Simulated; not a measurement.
Reaction (ligand exchange at the Si–Cl bond): `Cl[SiH2]C[SiH2]Cl` + NH₃ → `N[SiH2]C[SiH2]Cl` + HCl

Program: an electronic-structure code. Geometries: PBE0-D4/def2-TZVP. ΔE: electronic, gas phase. CCSD(T)/CBS adds triple-zeta CCSD(T) − MP2 to the extrapolated MP2 energy (def2 sets, frozen cores). This one scheme is used for every species. Functionals use def2-TZVPP. B3LYP here is the variant with VWN-RPA as its local correlation; programs differ in this. One conformer a species, not always the lowest.

```json
{"level": "B3LYP-D4", "ΔE (kJ/mol)": "50.5"}
{"level": "ωB97M-V", "ΔE (kJ/mol)": "51.2"}
{"level": "PBE", "ΔE (kJ/mol)": "55.9"}
{"level": "r2SCAN", "ΔE (kJ/mol)": "54.5"}
{"level": "HF/def2-TZVPP", "ΔE (kJ/mol)": "53.5"}
{"level": "CCSD(T)/def2-TZVPP", "ΔE (kJ/mol)": "49.0"}
{"level": "MP2/def2-QZVPP", "ΔE (kJ/mol)": "53.4"}
{"level": "CCSD/CBS(def2)", "ΔE (kJ/mol)": "51.4"}
```

Q: What does CCSD(T)/CBS give? (An estimate is asked.)

A: the program gave: +51.8 kJ/mol. The listed levels differ from it by -1.3, -0.6, 4.1, 2.7, 1.7, -2.8, 1.6, -0.4 kJ/mol.

Largest T1 diagnostic among the species: 0.010.

CCSD(T)/CBS has its own doubt, a few kJ/mol and more with outer-core shells, so smaller differences from it don't rank the levels.

Wall-clock times of runs on species here (2 to 13 atoms): B97M-V/def2-TZVPP single point (3 runs), 0.7 to 21 s each on 2 threads; MP2/def2-QZVPP single point (2 runs), 8.5 to 45 s each on 2 to 4 threads, plus one NVIDIA H100 GPU for one of the runs. They ran on AMD EPYC 7R13 or Arm Neoverse V1 (where recorded). Some hosts and some GPUs were shared, so the times are rough. The program was a development build.
